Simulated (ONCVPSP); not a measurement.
Building the ONCV potential for Hg (PBE, scalar-relativistic).

```json
{
  "Element": "Hg",
  "Generator": "ONCVPSP 4.0.1",
  "Type": "optimised norm-conserving Vanderbilt (ONCV)",
  "Functional": "PBE",
  "Relativity": "scalar-relativistic",
  "Frozen core": "[Kr] 4d10",
  "Valence charge": "34",
  "Reference configuration": "4f14 5s2 5p6 5d10 6s2",
  "Partial waves": "5s+6s: rc 1.20 bohr, ncon 3, nbas 7, qcut 11 1/bohr, 2 projectors; 5p: rc 1.10 bohr, ncon 4, nbas 8, qcut 8.3 1/bohr, 2 projectors, debl 3.1 Ha; 5d: rc 1.95 bohr, ncon 3, nbas 8, qcut 6.7 1/bohr, 3 projectors, debl 1.5 Ha; 4f: rc 0.90 bohr, ncon 4, nbas 8, qcut 17.3 1/bohr, 2 projectors, debl 0.6 Ha",
  "Local potential": "polynomial inside 0.85 bohr (lpopt 5, dvloc0 0 Ha)",
  "Core correction": "polynomial model core, fcfact 0.65"
}
```

All-electron outer shells of the reference configuration (PBE, scalar-relativistic, ld1.x):

```tsv
shell	level (eV)	outermost node (bohr)	outermost maximum (bohr)
4d	-348.74	0.20	0.40
5s	-118.18	0.47	0.82
4f	-95.89	–	0.37
5p	-66.52	0.51	0.93
5d	-9.86	0.55	1.17
6s	-6.82	1.08	2.21
```

Question: Does the generator finish with these settings?

Answer: No. ONCVPSP 4.0.1 stopped with "ERROR pspot: first pseudo wave function has node, program will stop": the optimised pseudo-wave of the first projector has a node, so the radial equation cannot be inverted for a potential. It happened in the s channel.

Run time: the ONCVPSP run behind this lasted 0.19 s of wall time on one thread (processor not recorded).
